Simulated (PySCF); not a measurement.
Isomers of C7H14GeO, from PBE0-D3(BJ)/def2-SVP geometry optimisation, gas phase (PySCF). One conformer each, no zero-point energy, no frequencies.

Problem. Which is lowest in electronic energy at this level?
A. `[CH3:1][CH2:2][C@@H:3]1[CH:4]=[CH:5][C@H:6]([O:7][CH3:8])[GeH2:9]1` with C1–C2–C3–C4 -177°, C5–C6–O7–C8 173°, C2–C3–C4–C5 -133°, C4–C5–C6–O7 132°, C5–C6–Ge9–C3 -10°, C2–C3–Ge9–C6 133°: A = 2252, B = 772.1, C = 631.8 MHz, dipole 0.98 D
B. `[CH3:1][C@@H:2]1[CH2:3][C@H:4]([O:5][GeH3:6])[C:7]12[CH2:8][CH2:9]2` with C3–C4–O5–Ge6 80°: A = 2434, B = 545.4, C = 480.8 MHz, dipole 1.14 D
C. `[CH:1]#[C:2][GeH2:3][O:4][CH2:5][C@@H:6]([CH3:7])[CH2:8][CH3:9]` with C2–Ge3–O4–C5 54°, Ge3–O4–C5–C6 -164°, O4–C5–C6–C7 -65°, C5–C6–C8–C9 57°: A = 1627, B = 679.1, C = 521.4 MHz, dipole 1.28 D
D. `[GeH3:1][O:2][CH:3]1[CH2:4][CH2:5][CH:6]=[CH:7][CH2:8][CH2:9]1` with Ge1–O2–C3–C4 73°, O2–C3–C4–C5 -175°, C3–C4–C5–C6 -74°, C4–C5–C6–C7 58°, C6–C7–C8–C9 -57°: A = 2926, B = 496.6, C = 442.0 MHz, dipole 1.09 D
E. `[CH2:1]=[CH:2][CH2:3]/[C:4]([CH3:5])=[C:6](/[CH3:7])[O:8][GeH3:9]` with C1–C2–C3–C4 -116°, C2–C3–C4–C5 76°, C4–C6–O8–Ge9 -136°: A = 1997, B = 511.2, C = 430.8 MHz, dipole 2.07 D

Solution. D. That is `[GeH3][O]C1CCC=CCC1`, 17.0 kcal/mol below the next.

```json
{"SMILES": "[GeH3][O]C1CCC=CCC1", "mapped SMILES": "[GeH3:1][O:2][CH:3]1[CH2:4][CH2:5][CH:6]=[CH:7][CH2:8][CH2:9]1", "E (Eh)": "-2426.21658", "relative (kcal/mol)": "0.0", "relative (kJ/mol)": "0.0", "dipole (D)": "1.09"}
{"SMILES": "C=CC/C(C)=C(/C)[O][GeH3]", "mapped SMILES": "[CH2:1]=[CH:2][CH2:3]/[C:4]([CH3:5])=[C:6](/[CH3:7])[O:8][GeH3:9]", "E (Eh)": "-2426.18949", "relative (kcal/mol)": "17.0", "relative (kJ/mol)": "71.1", "dipole (D)": "2.07"}
{"SMILES": "CC[C@@H]1C=C[C@H](OC)[GeH2]1", "mapped SMILES": "[CH3:1][CH2:2][C@@H:3]1[CH:4]=[CH:5][C@H:6]([O:7][CH3:8])[GeH2:9]1", "E (Eh)": "-2426.18604", "relative (kcal/mol)": "19.2", "relative (kJ/mol)": "80.2", "dipole (D)": "0.98"}
{"SMILES": "C[C@@H]1C[C@H]([O][GeH3])C12CC2", "mapped SMILES": "[CH3:1][C@@H:2]1[CH2:3][C@H:4]([O:5][GeH3:6])[C:7]12[CH2:8][CH2:9]2", "E (Eh)": "-2426.18568", "relative (kcal/mol)": "19.4", "relative (kJ/mol)": "81.1", "dipole (D)": "1.14"}
{"SMILES": "C#[C][GeH2][O]C[C@@H](C)CC", "mapped SMILES": "[CH:1]#[C:2][GeH2:3][O:4][CH2:5][C@@H:6]([CH3:7])[CH2:8][CH3:9]", "E (Eh)": "-2426.16478", "relative (kcal/mol)": "32.5", "relative (kJ/mol)": "136.0", "dipole (D)": "1.28"}
```

As drawn, the lowest has a C=C bond outside aromatic rings, which the highest lacks; the highest has a C≡C bond, which the lowest lacks.

Cost: 5 timed runs behind this (PBE0-D3(BJ)/def2-SVP geometry optimisation; inputs of 23 atoms) took 4.5 to 6.6 min of wall time each (median 6 min), on one thread of various Arm Neoverse processors. The hosts were shared with other jobs.
